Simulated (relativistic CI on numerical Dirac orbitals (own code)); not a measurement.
# Sensitivity of the levels of Pa XXIV to α and to the nuclear radius

These numbers are calculated, not measured: Dirac-Coulomb-Breit CI, orbitals from a KLI potential per configuration, derivatives by finite differences, unscaled Slater integrals, QED left out (own radial code, finite nucleus).

CI space (outside the closed core [Kr] 4d10 4f14): 5s2.5p6, 5s2.5p5.5d, 5s.5p6.5d, 5s2.5p5.5f, 5s.5p6.5f, 5p6.5d2, 5p5.5d3, 5p5.5d2.5f. Double excitations out of closed p, d and f shells are left out; levels of such configurations are missing from the list, as are those of other unlisted configurations, and high levels can miss mixing partners.

With x = (α/α₀)² − 1 an excitation energy changes as ω = ω₀ + qx; K = 2q/ω₀ is the relative enhancement. Terms are leading LS components, so labels can repeat. The field-shift factor is F = δν/δ⟨r²⟩ for the transition from the lowest level.

Lowest level 5s2.5p6 1S_0.

```
           Level  ω₀ (cm⁻¹)  q (cm⁻¹)       K  F (GHz/fm²)
5s2.5p5.5d 3P°_0     751658     33100  0.0881           31
5s2.5p5.5d 3P°_1     773182     40560   0.105         31.8
5s2.5p5.5d 3F°_3     788657     35270  0.0894         29.4
5s2.5p5.5d 3D°_2     794855     35680  0.0898         31.1
5s2.5p5.5d 3F°_4     853670    118400   0.277         36.5
5s2.5p5.5d 1D°_2     865926    118600   0.274         38.8
5s2.5p5.5d 3D°_3     892024    116900   0.262         40.5
5s2.5p5.5d 1P°_1     975347    145500   0.298         22.6
5s2.5p5.5d 3F°_2    1261891    707100    1.12         -278
5s2.5p5.5d 3P°_2    1348802    791100    1.17         -267
5s2.5p5.5d 3F°_3    1359632    789900    1.16         -268
5s2.5p5.5d 1P°_1    1362635    663200   0.973         -249
 5s2.5p5.5f 3D_1    1770994    461000   0.521        -1340
  5s.5p6.5d 3D_2    1798154    474900   0.528        -1340
 5s2.5p5.5f 3D_3    1847825    364100   0.394         -782
 5s2.5p5.5f 3G_4    1864528    108100   0.116         85.5
 5s2.5p5.5f 3G_5    1870772    123400   0.132         88.3
 5s2.5p5.5f 1F_3    1880067    117700   0.125         59.9
 5s2.5p5.5f 3F_4    1900382    122500   0.129         89.1
 5s2.5p5.5f 3F_2    1906557    407900   0.428        -1130
  5s.5p6.5d 3D_1    1917365    472400   0.493        -1390
 5s2.5p5.5f 1D_2    1921337    293600   0.306         -590
  5s.5p6.5d 3D_3    1957812    659300   0.674        -1870
```

At this charge energies of transitions that change n are usually good to better than 1 %, and those within a shell (Δn = 0) to a few per cent.
